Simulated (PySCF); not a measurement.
B2(mu-H)2(H)4 (B2H6), SMILES B.B (of the two monomers; the molecule is their bridged dimer), neutral, multiplicity 1.

Coordinates come from a PBE0-D3(BJ)/def2-TZVP optimisation. The isomer is the one that the SMILES or the coordinates give; other isomers of the formula were not compared.

Computed with PBE/def2-TZVPD (PySCF).

Isolated molecule, no solvent.

```
Property                                                                                                       Result
---------------------------------------------------------------------------------------------  ----------------------
total energy                                                                                        -53.18671 hartree
point group                                                                                                       D2h
highest occupied level                                                                                       -7.81 eV
lowest empty level                                                                                           -1.97 eV
orbital gap                                                                                                   5.84 eV
dipole moment                                                                                                  0.00 D
quadrupole, principal values (traceless, Buckingham form, about the centre of nuclear charge)  -2.58, -1.04, 3.62 D·Å
mean static polarisability                                                                       34.8 bohr³ (5.15 Å³)
polarisability, principal values                                                               29.0, 33.8, 41.6 bohr³
```
